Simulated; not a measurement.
Np2+, configuration [Rn] 5f5 (the NIST ground configuration). Calculated with a radial shooting solver on a logarithmic mesh with Libxc functionals: scalar-relativistic Kohn-Sham, r2SCAN, spin-polarised, spherical densities, finite nucleus; open shells are filled with parallel spins first (spin-orbit coupling, left out, can overturn this in heavy ions); meta-GGA in the generalised Kohn-Sham scheme; Fermi nuclear charge, rms radius 5.7436 fm.

Radial electron density D(r) = 4 pi r^2 rho(r):

```
   r/bohr * D(r) (the largest magnitude, 182, reaches the edge; | marks zero)
 0.002745 |                     *
  0.00317 |                         *
 0.003661 |                            *
 0.004262 |                               *
 0.004922 |                                  *
  0.00573 |                                     *
 0.006617 |                                      *
 0.007642 |                                        *
 0.008897 |                                        *
  0.01027 |                                       *
  0.01196 |                                     *
  0.01381 |                                    *
  0.01595 |                                   *
  0.01857 |                                   *
  0.02145 |                                     *
  0.02497 |                                         *
  0.02884 |                                              *
  0.03357 |                                                   *
  0.03877 |                                                      *
  0.04478 |                                                      *
  0.05213 |                                                   *
   0.0602 |                                              *
  0.07008 |                                           *
  0.08094 |                                            *
  0.09347 |                                                *
   0.1088 |                                                    *
   0.1257 |                                                    *
   0.1463 |                                             *
    0.169 |                                     *
   0.1967 |                                *
   0.2272 |                                 *
   0.2623 |                                     *
   0.3054 |                                     *
   0.3527 |                                *
   0.4106 |                      *
   0.4742 |               *
   0.5477 |            *
   0.6376 |           *
   0.7363 |          *
   0.8572 |        *
     0.99 |      *
    1.143 |    *
    1.331 |   *
    1.537 |  *
    1.789 | *
    2.067 | *
    2.406 |*
    2.779 *
    3.209 *
    3.736 *
    4.314 *
    5.022 *
      5.8 *
```

D(r) has 4 maxima, at r = 0.00841, 0.0417, 0.117, 0.286 bohr, and minima at 0.0170, 0.0735, 0.205 bohr, inside which lie 1.84, 10.82, 30.05 electrons.

The run behind this needed 0.54 s on one thread (processor not recorded).
